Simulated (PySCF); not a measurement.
Two-dimensional NMR puzzle

Compound of formula C₅H₁₂FOPSi. Correlations simulated from computed shifts and the bond graph:

HSQC (one-bond C–H):
| δH | δC |
| --- | --- |
| 2.01 | 9.0 |
| 1.98 | 28.2 |
| 1.27 | 9.0 |
| 1.17 | 19.9 |
| 1.15 | 28.2 |

COSY cross peaks (H two or three bonds apart, from the bond graph; peaks can be absent where the dihedral angle is near 90°):
| δH | δH |
| --- | --- |
| 5.16 | 2.01 |
| 5.16 | 1.27 |
| 2.01 | 1.98 |
| 2.01 | 1.27 |
| 2.01 | 1.15 |
| 1.98 | 1.27 |
| 1.98 | 1.15 |
| 1.27 | 1.15 |

HMBC (two and three bonds, from the bond graph):
| δH | δC |
| --- | --- |
| 5.16 | 28.2, 9.0 |
| 2.01 | 28.2, 9.0 |
| 1.98 | 28.2, 19.9, 9.0 |
| 1.27 | 28.2, 9.0 |
| 1.17 | 28.2 |
| 1.15 | 28.2, 19.9, 9.0 |

Computed data (PySCF 2.14.0 with density-fitted response routines): shieldings: GIAO PBE0/pcSseg-1, structure optimised with GFN2-xTB. Equivalent nuclei averaged, non-relativistic Hamiltonian, no solvent model, one conformer.

Chemical shifts δ = σref − σ; ¹H and ¹³C against TMS, all at this level.

Exchangeable hydrogens are left out of these lists.

Task: Which molecule is this?

Result: `C[P@]1(=O)CC[Si@@H](F)CC1`.

Atoms are numbered as in `[CH3:1][P@:2]1(=[O:3])[CH2:4][CH2:5][Si@@H:6]([F:7])[CH2:8][CH2:9]1` (H(Xn): hydrogen on atom n). Ha(C4), Ha(C5), Ha(C8), Ha(C9) are cis to F7 on the ring; Hb(C4), Hb(C5), Hb(C8), Hb(C9) are trans to F7 on the ring.

δC 28.2 is C4/C9, an sp3 CH2 bonded to P (δH 1.15, 1.98). δC 19.9 is C1, a methyl carbon bonded to P (δH 1.17). δC 9.0 is C5/C8, an sp3 CH2 bonded to Si (δH 2.01, 1.27). COSY links 5.16–2.01, 5.16–1.27, 2.01–1.98, 2.01–1.27, 2.01–1.15, 1.98–1.27.

The shifts were computed for this structure.

Shifts are as computed. Against solution values, carbons near 30 ppm lie about +3 ppm off and those near 130 ppm about +5 ppm. Of 1211 compounds with measured shifts, 218 miss one by over three times the rms of a fit or turn the order of signals round; such compounds aren't used in these exercises.

Cost: the PBE0/pcSseg-1 NMR shielding run behind this (21 atoms in its input) took 2.3 min of wall time on one thread (processor not recorded).
